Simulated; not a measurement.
Reactions of Ge4H14Si2 (`[GeH3][SiH2][GeH2][SiH2][GeH2][GeH3]`).

Isolated molecules relaxed with PBE0-D4/def2-TZVP; ΔE leaves out vibrations. CCSD(T)/CBS adds triple-zeta CCSD(T) − MP2 to the extrapolated MP2 energy (def2 sets, frozen cores). This one scheme is used for every species. DFT in def2-TZVPP. For Ge outer-core shells are correlated without core-valence functions, which leaves a few kJ/mol of doubt a bond. Scalar relativity is left out up to krypton. Each species was taken in one conformer, which may not be the lowest.

```json
{"reaction": "`[GeH3][SiH2][GeH2][SiH2][GeH2][GeH3]` + `C1=CN1` → `[GeH3][N]1C=C1` + `[SiH3][GeH2][SiH2][GeH2][GeH3]`", "B97M-V (eV)": "0.42", "CCSD(T)/CBS(def2) (eV)": "0.43"}
{"reaction": "`[GeH3][SiH2][GeH2][SiH2][GeH2][GeH3]` + CH₃NH₂ → `C[NH][GeH3]` + `[SiH3][GeH2][SiH2][GeH2][GeH3]`", "B97M-V (eV)": "0.31", "CCSD(T)/CBS(def2) (eV)": "0.30"}
{"reaction": "`[GeH3][SiH2][GeH2][SiH2][GeH2][GeH3]` + CH₃OH → `C[O][GeH3]` + `[SiH3][GeH2][SiH2][GeH2][GeH3]`", "B97M-V (eV)": "0.00", "CCSD(T)/CBS(def2) (eV)": "0.07"}
{"reaction": "`[GeH3][SiH2][GeH2][SiH2][GeH2][GeH3]` + `NC=O` → `O=C[NH][GeH3]` + `[SiH3][GeH2][SiH2][GeH2][GeH3]`", "B97M-V (eV)": "0.13", "CCSD(T)/CBS(def2) (eV)": "0.11"}
```

Largest T1 diagnostic: 0.016, for `NC=O`.

Wall times of runs on species here (6 to 20 atoms): PBE0-D4/def2-TZVPP single point (10 runs), 0.3 to 4 s each on 2 to 6 threads, plus one NVIDIA H100 GPU for 2 of the runs; PBE0-D4/def2-TZVP vibrational analysis (8 runs), 7 s to 2.8 min each on 2 to 4 threads. They ran on AMD EPYC 9R45 or Arm Neoverse V2 (where recorded). Some hosts and some GPUs were shared with other jobs. The program was a development build.
